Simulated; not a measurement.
A set of 12 reactions (ligand exchange), with CCSD(T)/CBS values in kJ/mol:

```json
{"reaction": "`F[CH2][AlH][F]` + `N[SiH3]` → `[F][AlH][NH][SiH3]` + `CF`", "ΔE": "-138.1"}
{"reaction": "`[CH3][AlH][C](=N)[SeH]` + `OCS` → `[CH3][AlH][O]CS` + `N=C[SeH]`", "ΔE": "-151.3"}
{"reaction": "`Cl[Si](Cl)(Cl)[TeH]` + H₂S → `S[Si](Cl)(Cl)Cl` + H₂Te", "ΔE": "1.1"}
{"reaction": "`BC([SiH3])B[SiH3]` + `COB(N)O` → `COB(N)O[SiH3]` + `BC(B)[SiH3]`", "ΔE": "-104.0"}
{"reaction": "`N#COC(F)[SiH3]` + `C=C(O)F` → `C=C(F)O[SiH3]` + `N#COCF`", "ΔE": "-113.7"}
{"reaction": "`N[SiH3]` + `C1[SiH2][AsH]1` → `[SiH3][As]1C[SiH2]1` + NH₃", "ΔE": "-1.1"}
{"reaction": "`N[Si@@H]1[SiH2][C@H]1[SiH3]` + `C[O][SnH]([OH])[Cl]` → `C[O][SnH]([Cl])[O][SiH3]` + `N[SiH]1C[SiH2]1`", "ΔE": "-77.6"}
{"reaction": "`[SiH3][GeH]1[CH2][S]1` + `OC(F)F` → `FC(F)O[SiH3]` + `[CH2]1[S][GeH2]1`", "ΔE": "-49.6"}
{"reaction": "`C=C[SiH2]N[SiH2]O` + `NBO` → `OBN[SiH2]O` + `C=C[SiH2]N`", "ΔE": "21.2"}
{"reaction": "`BC([SiH3])B[SiH3]` + `[OH][In]([Cl])[Cl]` → `[SiH3][O][In]([Cl])[Cl]` + `BC(B)[SiH3]`", "ΔE": "-115.2"}
{"reaction": "`F[SiH2][SbH2]` + `N=CF` → `F/C=N/[SiH2]F` + `[SbH3]`", "ΔE": "-37.1"}
{"reaction": "`CC([SiH3])=C=N` + `N=C(O)F` → `O/C(F)=N/[SiH3]` + `CC=C=N`", "ΔE": "-30.1"}
```

Calculated with an electronic-structure code (gas phase, PBE0-D4/def2-TZVP geometries, no zero-point term in ΔE). CBS: MP2 limit from def2 TZ/QZ plus the TZ coupled-cluster correction, frozen cores. This one scheme is used for every species. Double bonds are as drawn, so ΔE can hold a change between cis and trans. DFT in def2-TZVPP. B3LYP here is the variant with VWN-RPA as its local correlation; programs differ in this. Elements past krypton have def2 core potentials. For As, Ge, In, Sb, Se, Sn, Te outer-core shells are correlated without core-valence functions, which leaves a few kJ/mol of doubt a bond. Scalar relativity is left out up to krypton. Each species was taken in one conformer, which may not be the lowest. Close contacts that the SMILES don't draw, and that count in the energies: S···Al 2.56 Å in `[CH3][AlH][O]CS`.

Task: Give the mean, mean absolute and largest difference (level minus CCSD(T)/CBS, kJ/mol) for: PBE-D4, PBE0-D4, B3LYP-D4, ωB97X-V, ωB97M-V, B2PLYP, PBE0, B3LYP, MP2/def2-TZVPP, CCSD(T)/def2-TZVPP, HF/def2-QZVPP, MP2/def2-QZVPP, MP2/CBS(def2), CCSD/CBS(def2). (An estimate is asked.)

Result: Computed: 
| level | mean | mean absolute | largest |
| --- | --- | --- | --- |
| PBE-D4 | 9.9 | 12.1 | 31.6 |
| PBE0-D4 | 5.8 | 8.3 | 20.0 |
| B3LYP-D4 | -0.4 | 2.8 | -5.8 |
| ωB97X-V | -0.6 | 3.7 | -7.0 |
| ωB97M-V | -0.7 | 3.7 | -7.3 |
| B2PLYP | -3.3 | 5.1 | 9.5 |
| PBE0 | 5.0 | 7.1 | 16.0 |
| B3LYP | -1.8 | 5.6 | 14.3 |
| MP2/def2-TZVPP | -3.2 | 4.1 | -7.6 |
| CCSD(T)/def2-TZVPP | -1.5 | 2.3 | -6.8 |
| HF/def2-QZVPP | -15.2 | 19.9 | -41.1 |
| MP2/def2-QZVPP | -2.6 | 3.7 | -7.1 |
| MP2/CBS(def2) | -1.7 | 3.4 | -6.4 |
| CCSD/CBS(def2) | -1.7 | 2.5 | -5.5 |

The largest T1 diagnostic in the set is 0.014, for `[OH][In]([Cl])[Cl]` (customary mark 0.02).

CCSD(T)/CBS is a level of theory with its own doubt, and the functionals carry their triple-zeta basis error, so these figures describe this set and don't rank the functionals.

Wall times of runs on species here (3 to 15 atoms): PBE-D4/def2-TZVPP single point (45 runs), 0.2 to 8 s each on 2 to 4 threads, plus one NVIDIA H100 GPU for 3 of the runs; B3LYP-D4/def2-TZVPP single point (45 runs), 0.25 to 11 s each on 2 to 4 threads, plus one NVIDIA H100 GPU for 3 of the runs; wB97X-V/def2-TZVPP single point (45 runs), 0.45 to 18 s each on 2 to 4 threads, plus one NVIDIA H100 GPU for 3 of the runs; CCSD(T)/def2-QZVPP single point (9 runs), 3 s to 5.7 min each on 2 to 4 threads, plus one NVIDIA H100 GPU for 2 of the runs; PBE0-D4/def2-TZVP relaxation (45 runs), 0.6 s to 3.6 min each on 2 to 4 threads, plus one NVIDIA H100 GPU for 4 of the runs; PBE0-D4/def2-TZVP vibrational analysis (34 runs), 1.5 s to 5.3 min each on 2 to 4 threads. They ran on various AMD EPYC, Arm Neoverse and Intel Xeon processors (where recorded). Some hosts and some GPUs were shared, and the program was a development build.
